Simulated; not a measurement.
The numbers below are computed, except where a source is named.
Ac, 89 electrons, occupied as [Rn] 6d1 7s2.

Code: a radial shooting solver on a logarithmic mesh with Libxc functionals. Model: scalar-relativistic Kohn-Sham, MS2 meta-GGA, spin-polarised, spherical densities, finite nucleus; open shells are filled with parallel spins first (spin-orbit coupling, left out, can overturn this in heavy ions); meta-GGA in the generalised Kohn-Sham scheme; Fermi nuclear charge, rms radius 5.6697 fm.

Energy parts (hartree):
part                       energy
total                 -25690.9625
kinetic                29793.0668
electron-nucleus      -64674.6594
Hartree                 9633.6632
exchange-correlation    -443.0331

Orbitals (lengths in bohr, moments of r in powers of bohr; r(max) is where P^2 peaks; r(90%) holds 90 % of the orbital's charge):
orbital  occ.  eigenvalue (hartree)   <1/r>    r(max)      <r^2>  r(90%)
1s down     1             -3934.224   115.7  0.008612  0.0002872  0.0264
1s up       1             -3934.224   115.7  0.008612  0.0002872  0.0264
2s up       1             -726.7881   27.26   0.05077   0.004307  0.0939
2s down     1             -726.7878   27.26   0.05077   0.004307  0.0939
2p up       3             -610.3715   23.16   0.04303   0.003791  0.0909
2p down     3             -610.3713   23.16   0.04303   0.003791  0.0909
3s down     1             -181.4493   10.08    0.1434    0.02757   0.228
3s up       1             -181.4493   10.08    0.1434    0.02757   0.228
3p up       3             -148.7668   8.910    0.1454    0.02924   0.237
3p down     3             -148.7667   8.910    0.1454    0.02924   0.237
3d up       5             -118.9121   8.294    0.1188    0.02433   0.223
3d down     5             -118.9119   8.294    0.1188    0.02433   0.223
4s up       1             -45.22670   4.378    0.3203     0.1285   0.482
4s down     1             -45.22637   4.378    0.3203     0.1285   0.482
4p up       3             -34.51451   3.886    0.3406     0.1488   0.523
4p down     3             -34.51423   3.886    0.3406     0.1488   0.523
4d up       5             -23.20555   3.507    0.3444     0.1637   0.558
4d down     5             -23.20519   3.507    0.3444     0.1637   0.558
4f up       7             -11.07347   3.153    0.3022     0.1688   0.590
4f down     7             -11.07308   3.153    0.3022     0.1688   0.590
5s up       1              -9.68254   1.933    0.6745     0.5715    1.01
5s down     1              -9.68078   1.933    0.6745     0.5714    1.01
5p up       3              -6.47313   1.675    0.7487     0.7263    1.15
5p down     3              -6.47130   1.675    0.7487     0.7263    1.15
5d up       5              -2.95982   1.371    0.8553      1.049    1.40
5d down     5              -2.95782   1.371    0.8553      1.048    1.40
6s up       1              -1.49281  0.8119     1.467      2.888    2.29
6s down     1              -1.49232  0.8127     1.467      2.879    2.28
6p up       3              -0.75001  0.6474     1.753      4.423    2.86
6p down     3              -0.74279  0.6524     1.746      4.359    2.84
7s up       1              -0.15187  0.2902     3.747      20.86    6.25
7s down     1              -0.13761  0.2790     3.851      22.32    6.48
6d up       1              -0.09198  0.3684     2.652      14.56    5.49
6d down     0              -0.06999  0.3629     2.650      15.74    5.78

The highest occupied level is 6d up at -2.503 eV. The spin density at the nucleus is 10.06 e/bohr^3 (1s 0.04, 2s -0.27, 3s -0.07, 4s 0.32, 5s -0.53, 6s -1.62, 7s 12.19). Summed over all electrons, <r^2> = 111.5 bohr^2, which gives a Langevin (diamagnetic) susceptibility term of -88.3 x 10^-6 cm^3/mol. The density falls to 0.001 e/bohr^3 at r = 5.56 bohr. Spin moment in Bohr magnetons: 1. The electron density at the nucleus is 5.307e+06 e/bohr^3 (large components only).

Run time: the run behind this took 0.35 s (wall time) on one thread (processor not recorded).
